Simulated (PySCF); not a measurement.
# Static response to an electric field

C5H9NO.
Geometry (GFN2-xTB, Å), atoms numbered from 1 in this order:
```
atom  x, y, z in Å
C1    -1.319    1.185    0.134
N2    -0.773   -0.147    0.074
C3    -1.726   -1.224    0.124
C4     0.543   -0.376    0.177
C5     1.552    0.524    0.300
C6     2.906    0.051    0.352
O7     3.263   -1.110    0.288
H8    -1.439    1.526    1.167
H9    -0.663    1.879   -0.388
H10   -2.295    1.196   -0.351
H11   -2.421   -1.153   -0.717
H12   -1.213   -2.181    0.073
H13   -2.306   -1.188    1.053
H14    0.837   -1.418    0.136
H15    1.389    1.586    0.370
H16    3.659    0.858    0.465
```

Level: PBE0/def2-SVPD (PySCF), static field, nuclei fixed, core orbitals frozen in the response. The polarisability tensor in these axes (au):

```
x   119.48   1.20   2.84
y     1.20  73.78   1.33
z     2.84   1.33  52.23
```

Problem. Give the principal values, the mean and the anisotropy Δα = √{½[(α1 − α2)² + (α2 − α3)² + (α1 − α3)²]}.

Solution. Principal values 52.03, 73.82 and 119.63 au; mean 81.83 au = 12.13 Å³ = 13.49 × 10⁻⁴⁰ C²·m²/J; Δα = 59.76 au (73 % of the mean).

Problem. What is the dipole moment, and where does it point?

Solution. (-5.71, 1.92, -0.09) D, 6.03 D in size, pointing from the negative to the positive side. Measured along this direction, the outermost atoms are O7 at the negative end and H10 at the positive end.

Problem. Give the eigenvalues of the traceless quadrupole moment Θ = ½Σq(3rr − r²1), origin at the centre of nuclear charge.

Solution. -11.32, 0.31, 11.01 D·Å. The values depend on the origin, since the dipole doesn't vanish. The electronic extent ⟨r²⟩ about the same centre is 1025 bohr², a root-mean-square distance of 2.31 Å for the 54 electrons.

Problem. Rayleigh depolarisation ratio (linearly polarised light, static tensor)?

Solution. ρ = 3Δα²/(45ᾱ² + 4Δα²) = 10714.5/(301303 + 14286.0) = 0.034.

Problem. Refractivity n − 1 of an ideal gas of it at 500 K and 1 atm, from the electronic α?

Solution. N = p/kT = 1.4678 × 10¹⁹ cm⁻³, so n − 1 = 2π × N × 12.13 × 10⁻²⁴ cm³ = 1118 × 10⁻⁶ at long wavelengths.

Problem. Molar refractivity from α?

Solution. Lorentz–Lorenz: R = (4π/3)N_A α = 2.5225 cm³/(mol·Å³) × 12.13 Å³ = 30.6 cm³/mol, in the limit of long wavelengths.

Problem. In a dilute gas of rigid molecules at 400 K, how does the orientational term μ²/3kT compare with the electronic polarisability?

Solution. In Gaussian units μ²/3kT = 219.20 Å³ against 12.13 Å³, a ratio of 18.08; the Debye molar polarisation (4π/3)N_A(α + μ²/3kT) is 583.5 cm³/mol, leaving out the vibrational part.

One conformer (not necessarily the lowest) at the GFN2-xTB geometry, without solvent, vibrations or thermal averaging.

Timing: the TDDFT PBE0/def2-SVPD run behind this (16 atoms in its input) took 34 s (wall time) on one thread (processor not recorded).
